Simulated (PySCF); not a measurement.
C3H4N2, charge -1, doublet, geometry from GFN2-xTB (a state made from the parent by changing its charge; the spin is typed, not shown lowest); B3LYP/6-31G, IEF-PCM(water) (PySCF).

Starting point, a job that works:

The PySCF input:
```python
from pyscf import gto, scf, dft, solvent

mol = gto.Mole()
mol.atom = '''
    C     0.07491727    1.19524625    0.05581802
    C     1.12265737    0.30853675   -0.07213509
    N     0.73207583   -0.98800433   -0.09169053
    N    -0.68436489   -0.94822563    0.09948234
    C    -1.10606272    0.43183447    0.04165701
    H     0.13603096    2.27759268    0.07276310
    H     2.17869918    0.53995731   -0.16544557
    H    -1.13386785   -1.55082418   -0.60524724
    H    -2.06391032    0.67317921    0.49134755
'''
mol.basis = '6-31g'
mol.charge = -1
mol.spin = 1
mol.verbose = 4
mol.build()

mf = dft.UKS(mol)
mf.xc = 'b3lyp'
mf = mf.PCM()
mf.with_solvent.method = 'IEF-PCM'
mf.with_solvent.eps = 78.3553
mf.kernel()
```

It converges to -226.14518 Eh.

Edit:
```diff
 mf.with_solvent.method = 'IEF-PCM'
-mf.with_solvent.eps = 78.3553
+mf.with_solvent.eps = 1.78
 mf.kernel()
```

**Question.** What does the program do after this edit?

**Answer.** The optical dielectric constant of water was typed for the static one. The run ends without an error, but with the wrong result: -226.08481 Eh against -226.14518 Eh for the correct input (37.89 kcal/mol).

Edit:
```diff
 mf.with_solvent.method = 'IEF-PCM'
-mf.with_solvent.eps = 78.3553
+mf.with_solvent.eps = 'water'
 mf.kernel()
```

**Question.** What does the program do after this edit?

**Answer.** Eps was given the solvent's name. The program stops before any SCF cycle: `TypeError: unsupported operand type(s) for -: 'str' and 'float'`.
